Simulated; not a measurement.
Born–Oppenheimer molecular dynamics of Cl$_{3}$GeHO (6 atoms, charge 0, multiplicity 1). It starts from a relaxed structure.

Method: RKS PBE/def2-SVP.

* ensemble: NVE (velocity Verlet)
* time step: 0.25 fs
* steps asked: 100
* starting velocities drawn for: 1000 K
* seed: 130807

Frames 0.25 fs apart, positions in Å, forces in eV/Å.

Velocities at 20 fs (Å/ps):

```
Ge -1.84 0.80 -0.13
O 5.37 -0.32 -0.66
H -23.19 -7.86 -4.02
Cl -1.82 0.28 0.58
Cl 2.35 2.97 0.14
Cl 1.48 -4.53 -0.04
```

```xyz
6
Properties=species:S:1:pos:R:3:forces:R:3 time_fs=20 energy_less_start_eV=0.371 T=284
Ge -0.097 -0.074 -0.031 2.03 2.53 0.19
O 0.117 -0.097 1.723 -2.69 -0.46 1.80
H -0.788 -0.253 2.252 2.48 0.45 -1.57
Cl 2.029 0.017 -0.658 -0.89 -0.05 0.13
Cl -1.022 1.821 -0.723 0.15 -0.85 0.25
Cl -0.947 -1.776 -0.785 -1.07 -1.62 -0.79
6
Properties=species:S:1:pos:R:3:forces:R:3 time_fs=20.25 energy_less_start_eV=0.385 T=257
Ge -0.098 -0.073 -0.031 2.03 2.51 0.17
O 0.118 -0.098 1.723 -2.81 -0.48 1.85
H -0.793 -0.255 2.251 2.59 0.47 -1.62
Cl 2.028 0.017 -0.657 -0.88 -0.05 0.13
Cl -1.021 1.822 -0.723 0.15 -0.86 0.25
Cl -0.947 -1.777 -0.785 -1.07 -1.60 -0.78
6
Properties=species:S:1:pos:R:3:forces:R:3 time_fs=20.5 energy_less_start_eV=0.394 T=241
Ge -0.098 -0.073 -0.031 2.03 2.50 0.16
O 0.119 -0.098 1.723 -2.90 -0.50 1.87
H -0.796 -0.257 2.248 2.66 0.49 -1.63
Cl 2.028 0.018 -0.657 -0.88 -0.05 0.13
Cl -1.021 1.823 -0.723 0.14 -0.86 0.25
Cl -0.947 -1.778 -0.785 -1.06 -1.58 -0.78
6
Properties=species:S:1:pos:R:3:forces:R:3 time_fs=20.75 energy_less_start_eV=0.396 T=237
Ge -0.099 -0.073 -0.031 2.03 2.48 0.15
O 0.120 -0.098 1.723 -2.94 -0.50 1.87
H -0.798 -0.258 2.245 2.69 0.49 -1.62
Cl 2.027 0.018 -0.657 -0.88 -0.05 0.12
Cl -1.020 1.823 -0.723 0.14 -0.86 0.25
Cl -0.946 -1.779 -0.786 -1.05 -1.56 -0.77
6
Properties=species:S:1:pos:R:3:forces:R:3 time_fs=21 energy_less_start_eV=0.391 T=246
Ge -0.099 -0.073 -0.031 2.03 2.46 0.14
O 0.121 -0.098 1.723 -2.94 -0.50 1.83
H -0.799 -0.259 2.241 2.68 0.49 -1.58
Cl 2.027 0.018 -0.657 -0.87 -0.05 0.12
Cl -1.019 1.824 -0.723 0.14 -0.86 0.25
Cl -0.946 -1.780 -0.786 -1.04 -1.54 -0.76
6
Properties=species:S:1:pos:R:3:forces:R:3 time_fs=21.25 energy_less_start_eV=0.380 T=267
Ge -0.099 -0.072 -0.031 2.04 2.44 0.13
O 0.122 -0.098 1.723 -2.89 -0.50 1.77
H -0.797 -0.260 2.235 2.63 0.48 -1.52
Cl 2.026 0.018 -0.657 -0.87 -0.05 0.12
Cl -1.019 1.825 -0.723 0.14 -0.86 0.25
Cl -0.946 -1.782 -0.786 -1.03 -1.52 -0.75
6
Properties=species:S:1:pos:R:3:forces:R:3 time_fs=21.5 energy_less_start_eV=0.364 T=298
Ge -0.100 -0.072 -0.031 2.05 2.42 0.12
O 0.123 -0.098 1.723 -2.81 -0.48 1.68
H -0.795 -0.260 2.229 2.53 0.47 -1.43
Cl 2.026 0.018 -0.657 -0.87 -0.05 0.11
Cl -1.018 1.825 -0.723 0.13 -0.86 0.25
Cl -0.945 -1.783 -0.786 -1.02 -1.50 -0.74
6
Properties=species:S:1:pos:R:3:forces:R:3 time_fs=21.75 energy_less_start_eV=0.343 T=339
Ge -0.100 -0.072 -0.031 2.05 2.40 0.11
O 0.123 -0.098 1.723 -2.68 -0.46 1.56
H -0.790 -0.260 2.222 2.38 0.44 -1.31
Cl 2.025 0.018 -0.657 -0.86 -0.05 0.11
Cl -1.018 1.826 -0.723 0.13 -0.86 0.25
Cl -0.945 -1.784 -0.786 -1.01 -1.47 -0.72
6
Properties=species:S:1:pos:R:3:forces:R:3 time_fs=22 energy_less_start_eV=0.318 T=386
Ge -0.100 -0.071 -0.031 2.06 2.38 0.10
O 0.124 -0.099 1.724 -2.50 -0.42 1.41
H -0.784 -0.260 2.214 2.17 0.41 -1.17
Cl 2.025 0.018 -0.656 -0.86 -0.05 0.11
Cl -1.017 1.827 -0.723 0.13 -0.86 0.25
Cl -0.945 -1.786 -0.786 -1.00 -1.45 -0.71
6
Properties=species:S:1:pos:R:3:forces:R:3 time_fs=22.25 energy_less_start_eV=0.293 T=435
Ge -0.101 -0.071 -0.031 2.07 2.35 0.09
O 0.124 -0.099 1.724 -2.26 -0.38 1.23
H -0.777 -0.260 2.206 1.92 0.36 -0.99
Cl 2.024 0.018 -0.656 -0.86 -0.05 0.10
Cl -1.016 1.827 -0.723 0.12 -0.87 0.25
Cl -0.945 -1.787 -0.786 -0.99 -1.42 -0.70
6
Properties=species:S:1:pos:R:3:forces:R:3 time_fs=22.5 energy_less_start_eV=0.268 T=483
Ge -0.101 -0.071 -0.031 2.08 2.33 0.09
O 0.125 -0.099 1.724 -1.96 -0.32 1.02
H -0.769 -0.259 2.196 1.59 0.30 -0.78
Cl 2.023 0.018 -0.656 -0.85 -0.05 0.10
Cl -1.016 1.828 -0.723 0.12 -0.87 0.26
Cl -0.944 -1.788 -0.786 -0.98 -1.39 -0.68
6
Properties=species:S:1:pos:R:3:forces:R:3 time_fs=22.75 energy_less_start_eV=0.246 T=524
Ge -0.101 -0.070 -0.031 2.09 2.30 0.08
O 0.125 -0.099 1.725 -1.59 -0.26 0.77
H -0.760 -0.258 2.187 1.20 0.23 -0.53
Cl 2.023 0.018 -0.656 -0.85 -0.05 0.09
Cl -1.015 1.829 -0.723 0.12 -0.87 0.26
Cl -0.944 -1.790 -0.786 -0.97 -1.36 -0.67
```

Of the whole run (25 fs, mean temperature of the second half 417 K): The conserved energy stayed within 0.24 meV per atom of its start (net change 0.21 meV per atom), so the integration is sound. A run of 0.025 ps of so small a system gives no equilibrium averages.

The run took 3 min on 2 threads of Arm Neoverse V1 (shared host), peak memory 0.17 GiB.
